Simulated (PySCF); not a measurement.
Members of one family of related compounds. Theory: TDDFT B3LYP/def2-SVPD, vertical, gas phase, core orbitals frozen in the response in PySCF 2.14.0, density-fitted response routines. Geometries: GFN2-xTB; one conformer of each isolated species. Triplets are in the Tamm–Dancoff approximation. 'Strongest' means the level of largest summed f among the lowest 8 singlets; it needn't be the same kind of state in each.

**Question.** Rank by computed HOMO energy, lowest first.
A. `C(CC[SiH](N)N)#N`
B. `N[SiH](N)CO[SiH3]`
C. `N[SiH](N)CC(F)=C(F)F`
D. `N[SiH](N)CCF`

**Answer.** A (-7.30 eV), D (-7.02 eV), B (-6.89 eV), C (-6.56 eV).

| SMILES | HOMO (eV) | f (strongest) | first f ≥ 0.01 (nm) | α (au) | LUMO (eV) | S1 mainly |
| --- | --- | --- | --- | --- | --- | --- |
| N#CCC[SiH](N)N | -7.30 | 0.06 | 199 | 80.4 | -0.08 | H→L (93%) |
| N[SiH](N)CCF | -7.02 | 0.04 | 197 | 68.6 | 0.20 | H→L (89%) |
| N[SiH](N)CO[SiH3] | -6.89 | 0.02 | 205 | 85.2 | -0.07 | H→L (85%) |
| N[SiH](N)CC(F)=C(F)F | -6.56 | 0.14 | 197 | 81.4 | -0.05 | H→L (90%) |

H and L stand for HOMO and LUMO.

- `N#CCC[SiH](N)N`: Löwdin shares by element: HOMO nitrogen 64% or more, silicon 10%, hydrogen 6% or more (atoms not listed hold the other 19%); LUMO silicon 27%, hydrogen 20% or more, nitrogen 8% or more (atoms not listed hold the other 45%).
- `N[SiH](N)CCF`: Löwdin shares by element: HOMO nitrogen 48% or more, carbon 13% or more, silicon 13%, hydrogen 6% or more (atoms not listed hold the other 21%); LUMO silicon 27%, hydrogen 19% or more, nitrogen 8% or more (atoms not listed hold the other 45%).
- `N[SiH](N)CO[SiH3]`: Löwdin shares by element: HOMO nitrogen 42%, silicon 14% or more, oxygen 11% (atoms not listed hold the other 33%); LUMO silicon 33% or more, hydrogen 20% or more, oxygen 9% (atoms not listed hold the other 38%).
- `N[SiH](N)CC(F)=C(F)F`: Löwdin shares by element: HOMO carbon 54%, nitrogen 10% or more (atoms not listed hold the other 37%); LUMO silicon 22%, carbon 19% or more, hydrogen 8% or more (atoms not listed hold the other 50%).

Without π bonds the low states are Rydberg-like; a valence basis with one diffuse set may place them up to an eV too high.

Time and hardware: 4 timed runs behind this (TDDFT B3LYP/def2-SVPD; inputs of 15 to 16 atoms) took 22 s to 1.8 min of wall time each, on one thread of Arm Neoverse N1 or Arm Neoverse V2. The hosts were shared, so the times are rough.
